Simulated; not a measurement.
Reactions of C₂H₈AlClSi (`C[SiH2][AlH][CH2]Cl`).

Calculated with an electronic-structure code (gas phase, PBE0-D4/def2-TZVP geometries, no zero-point term in ΔE). CCSD(T)/CBS adds triple-zeta CCSD(T) − MP2 to the extrapolated MP2 energy (def2 sets, frozen cores). This one scheme is used for every species. Functionals use def2-TZVPP. Each species was taken in one conformer, which may not be the lowest. Close contacts that the SMILES don't draw, and that count in the energies: Cl···Al 2.46 Å in `C[SiH2][AlH][CH2]Cl`; Cl···Al 2.70 Å in `[NH2][AlH][CH2]Cl`.

| reaction | r2SCAN-D4 (kcal/mol) | ωB97X-V (kcal/mol) | B2PLYP (kcal/mol) | PBE-D4 (kcal/mol) |
| --- | --- | --- | --- | --- |
| `C[SiH2][AlH][CH2]Cl` + CH₄ → `[CH3][AlH][SiH2]C` + `CCl` | 6.3 | 4.7 | 4.3 | 5.9 |
| `C[SiH2][AlH][CH2]Cl` + H–F → `C[SiH2][AlH][F]` + `CCl` | -41.6 | -43.0 | -45.0 | -39.2 |
| `C[SiH2][AlH][CH2]Cl` + H₂ → `[AlH2][CH2]Cl` + `C[SiH3]` | 3.4 | -0.2 | -1.8 | 5.1 |
| `C[SiH2][AlH][CH2]Cl` + NH₃ → `[NH2][AlH][CH2]Cl` + `C[SiH3]` | -19.6 | -20.4 | -22.6 | -15.9 |
| `C[SiH2][AlH][CH2]Cl` + H₂ → `[CH3][AlH][SiH2]C` + HCl | -15.9 | -17.3 | -18.6 | -15.4 |
| `C[SiH2][AlH][CH2]Cl` + `C=CCO` → `C[SiH2][AlH][OH]` + `C=CCCCl` | -42.0 | -43.0 | -44.7 | -40.0 |

Q: Give the CCSD(T)/CBS values in the same order. (Best estimate.)

A: the program gave: 5.2, -41.6, 1.0, -20.2, -17.2, -44.3 kcal/mol.

Largest T1 diagnostic: 0.012, for `C[SiH2][AlH][OH]`.

Wall-clock times of runs on species here (2 to 13 atoms): PBE0-D4/def2-TZVPP single point (15 runs), 0.05 to 4.6 s each; PBE0-D4/def2-TZVP vibrational analysis (15 runs), 0.15 s to 3.6 min each. They ran on 2 to 4 threads of various AMD EPYC, Arm Neoverse and Intel Xeon processors (where recorded). Some hosts were shared, and the program was a development build.
